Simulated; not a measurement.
Consider the substitution at a C–C bond: `CC(C)(C)S` + `CBCS` → `CBCSC` + `CC(C)S`.

Gas-phase electronic energies from the program, PBE0-D4/def2-TZVP geometries. CCSD(T)/CBS is the MP2 limit (def2-TZVPP, def2-QZVPP) plus CCSD(T) − MP2 in def2-TZVPP, frozen cores. DFT in def2-TZVPP. HSE06 is defined as in plane-wave codes. Each species was taken in one conformer, which may not be the lowest. Close contacts that the SMILES don't draw, and that count in the energies: S···B 2.15 Å in `CBCS`.

`CC(C)(C)S`:

```xyz
15

C    -0.360    1.346   -0.347
C     0.070   -0.006    0.204
C    -1.147   -0.813    0.636
C     0.876   -0.776   -0.832
S     1.061    0.222    1.733
H    -0.929    1.908    0.396
H     0.505    1.947   -0.638
H    -0.987    1.207   -1.234
H    -1.728   -0.279    1.391
H    -0.854   -1.782    1.047
H    -1.794   -0.992   -0.228
H     0.268   -0.950   -1.726
H     1.197   -1.742   -0.439
H     1.766   -0.219   -1.134
H     2.056    0.928    1.172
```

`CBCS`:

Cartesian coordinates in Å:
```
C -1.069 -0.391 0.862
B 0.372 -0.543 0.242
C 1.165 0.676 -0.313
S 0.461 -0.057 -1.854
H -1.575 0.542 0.593
H -0.968 -0.392 1.955
H -1.732 -1.225 0.618
H 0.974 -1.577 0.340
H 0.811 1.696 -0.186
H 2.247 0.632 -0.404
H -0.687 0.639 -1.852
```

`CBCSC`:

Z-matrix (Å, degrees):
```
C
B 1 1.551
H 1 1.103 2 104.9
H 1 1.091 2 114.4 3 -116.0
H 1 1.093 2 114.4 3 115.3
C 2 1.564 1 124.6 3 -87.0
H 2 1.203 1 120.1 3 90.7
S 6 1.796 2 115.7 1 1.8
H 6 1.099 2 108.5 1 126.5
H 6 1.101 2 106.4 1 -121.0
C 8 1.796 6 100.2 2 -178.7
H 11 1.092 8 111.2 6 61.3
H 11 1.092 8 111.2 6 -61.1
H 11 1.091 8 107.3 6 -179.8
```

`CC(C)S`:

Cartesian coordinates in Å:
```
C -0.643 1.135 -0.259
C -0.086 -0.260 -0.472
C 1.198 -0.493 0.304
S -1.329 -1.548 -0.129
H -1.552 1.293 -0.841
H -0.884 1.296 0.795
H 0.094 1.890 -0.552
H 0.110 -0.407 -1.539
H 1.956 0.243 0.018
H 1.021 -0.390 1.378
H 1.596 -1.492 0.122
H -1.480 -1.266 1.176
```

```json
{"level": "BLYP-D4", "ΔE (kJ/mol)": "21.5", "difference from CCSD(T)/CBS": "-7.8"}
{"level": "PBE0-D4", "ΔE (kJ/mol)": "28.9", "difference from CCSD(T)/CBS": "-0.4"}
{"level": "r2SCANh-D4", "ΔE (kJ/mol)": "28.9", "difference from CCSD(T)/CBS": "-0.4"}
{"level": "HSE06-D4", "ΔE (kJ/mol)": "28.7", "difference from CCSD(T)/CBS": "-0.6"}
{"level": "BHLYP-D4", "ΔE (kJ/mol)": "14.3", "difference from CCSD(T)/CBS": "-15.0"}
{"level": "B2PLYP", "ΔE (kJ/mol)": "21.3", "difference from CCSD(T)/CBS": "-8.0"}
{"level": "PBE-QIDH", "ΔE (kJ/mol)": "31.4", "difference from CCSD(T)/CBS": "2.1"}
{"level": "BLYP", "ΔE (kJ/mol)": "10.9", "difference from CCSD(T)/CBS": "-18.4"}
{"level": "HSE06", "ΔE (kJ/mol)": "25.1", "difference from CCSD(T)/CBS": "-4.2"}
{"level": "BHLYP", "ΔE (kJ/mol)": "9.1", "difference from CCSD(T)/CBS": "-20.2"}
{"level": "RPA@PBE/def2-TZVPP", "ΔE (kJ/mol)": "36.7", "difference from CCSD(T)/CBS": "7.4"}
{"level": "CCSD/def2-SVP", "ΔE (kJ/mol)": "40.6", "difference from CCSD(T)/CBS": "11.3"}
{"level": "HF/def2-TZVPP", "ΔE (kJ/mol)": "-7.8", "difference from CCSD(T)/CBS": "-37.1"}
{"level": "MP2/def2-TZVPP", "ΔE (kJ/mol)": "40.3", "difference from CCSD(T)/CBS": "11.0"}
{"level": "SCS-MP2/def2-TZVPP", "ΔE (kJ/mol)": "31.2", "difference from CCSD(T)/CBS": "1.9"}
{"level": "MP2/def2-QZVPP", "ΔE (kJ/mol)": "37.2", "difference from CCSD(T)/CBS": "7.9"}
{"level": "CCSD(T)/CBS", "ΔE (kJ/mol)": "29.3", "difference from CCSD(T)/CBS": "0"}
```

Largest T1 diagnostic among the species: 0.011.

The D4 term adds +7.6 kJ/mol with B3LYP and +3.9 kJ/mol with PBE0; it sums over pairs of atoms, weighted by their polarisabilities, and B3LYP, whose exchange is more repulsive, gets the larger term. Leaving LDA and LC-ωPBE aside and taking each functional with its dispersion term where it has one, the values, not all of them listed here, spread over 19.7 kJ/mol, from BHLYP-D4 to revPBE-D4. LDA lies +18.9 kJ/mol from PBE without D4. At CCSD(T), def2-SVP lies +17.3 kJ/mol from the extrapolated value and def2-TZVPP +4.7 kJ/mol.

B3LYP here is the variant with VWN-RPA as its local correlation; programs differ in this.

CCSD(T)/CBS has its own doubt, a few kJ/mol and more with outer-core shells, so smaller differences from it don't rank the levels.

Wall times of runs on species here (11 to 15 atoms): HSE06-D4/def2-TZVPP single point, 2.2 s on 4 threads; revPBE-D4/def2-TZVPP single point (4 runs), 1.2 to 4.4 s each on 2 to 4 threads; PBE0-D4/def2-TZVPP single point (4 runs), 1.8 to 6.5 s each on 2 to 4 threads; r2SCANh-D4/def2-TZVPP single point (4 runs), 2.8 to 12 s each on 2 to 4 threads; MP2/def2-QZVPP single point (4 runs), 14 to 52 s each on 2 to 4 threads; CCSD(T)/def2-TZVPP single point (4 runs), 59 s to 9.5 min each on 2 to 4 threads. They ran on Arm Neoverse V1 or Intel Xeon (where recorded). Some hosts were shared with other jobs. The program was a development build.
